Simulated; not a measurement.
Program: an electronic-structure code.

input.yaml

```yaml
crystal:
  periodic: [false, false, false]
  atoms:
    - { symbol: "N", position_ang: [-1.656545, -0.42346, 0.943233] }
    - { symbol: C, position_ang: [-0.633276, 0.047686, 0.37343] }
    - { symbol: O, position_ang: [-0.363455, 1.386431, 0.171008] }
    - { symbol: Al, position_ang: [0.743445, -1.206619, -0.322445] }
    - { symbol: S, position_ang: [2.480748, -0.313137, -1.441877] }
    - { symbol: H, position_ang: [-2.360593, 0.211609, 1.294221] }
    - { symbol: H, position_ang: [-1.008534, 2.014283, 0.493013] }
    - { symbol: H, position_ang: [0.688255, -2.772034, -0.142557] }
    - { symbol: H, position_ang: [2.198455, 1.009041, -1.385127] }
basis:
  gaussian: { orbitals: "6-31G" }
hamiltonian:
  xc: hf
neb:
  order_check: false
  images: 5
  f_tol: 0.05
  max_iterations: 8
  initial_path: idpp
  optimiser: lbfgs
  climbing: true
  final_atoms:
    - { symbol: H, position_ang: [3.07851854, -0.19491422, -1.76514403] }
    - { symbol: H, position_ang: [0.84661341, -2.43772645, -0.31751852] }
    - { symbol: H, position_ang: [-0.36167926, 2.01221522, 0.08300763] }
    - { symbol: H, position_ang: [-2.53044519, -0.14797105, 1.47086201] }
    - { symbol: S, position_ang: [2.09002153, 0.56603389, -1.2462958] }
    - { symbol: Al, position_ang: [0.62425104, -0.87789673, -0.29843224] }
    - { symbol: O, position_ang: [-1.04077008, 1.5044169, 0.51149854] }
    - { symbol: C, position_ang: [-0.87819469, 0.13897502, 0.5021012] }
    - { symbol: "N", position_ang: [-1.7398153, -0.60933259, 1.04282022] }
```

Launched with:

```bash
$ dft run input.yaml --threads 1 --pin off --max-ram 2048MiB --backend cpu --events-out ev --progress --plain --runs-dir out
```

Question: Does this input run?

Answer: The program refused the input.

```
Error: 8 input errors — fix all and re-run
  1. invalid value for `neb.final_atoms`: atom 0 is H but atom 0 of crystal.atoms is N — the final endpoint must list the same atoms in the same order
  2. invalid value for `neb.final_atoms`: atom 1 is H but atom 1 of crystal.atoms is C — the final endpoint must list the same atoms in the same order
  3. invalid value for `neb.final_atoms`: atom 2 is H but atom 2 of crystal.atoms is O — the final endpoint must list the same atoms in the same order
  4. invalid value for `neb.final_atoms`: atom 3 is H but atom 3 of crystal.atoms is Al — the final endpoint must list the same atoms in the same order
  5. invalid value for `neb.final_atoms`: atom 5 is Al but atom 5 of crystal.atoms is H — the final endpoint must list the same atoms in the same order
  6. invalid value for `neb.final_atoms`: atom 6 is O but atom 6 of crystal.atoms is H — the final endpoint must list the same atoms in the same order
  7. invalid value for `neb.final_atoms`: atom 7 is C but atom 7 of crystal.atoms is H — the final endpoint must list the same atoms in the same order
  8. invalid value for `neb.final_atoms`: atom 8 is N but atom 8 of crystal.atoms is H — the final endpoint must list the same atoms in the same order
```

Time and hardware: the run behind this (9 atoms in its input) lasted 0.03 s of wall time on one thread of Intel Xeon Platinum 8488C (Sapphire Rapids). The host was shared, so the time is rough. The program was a development build.
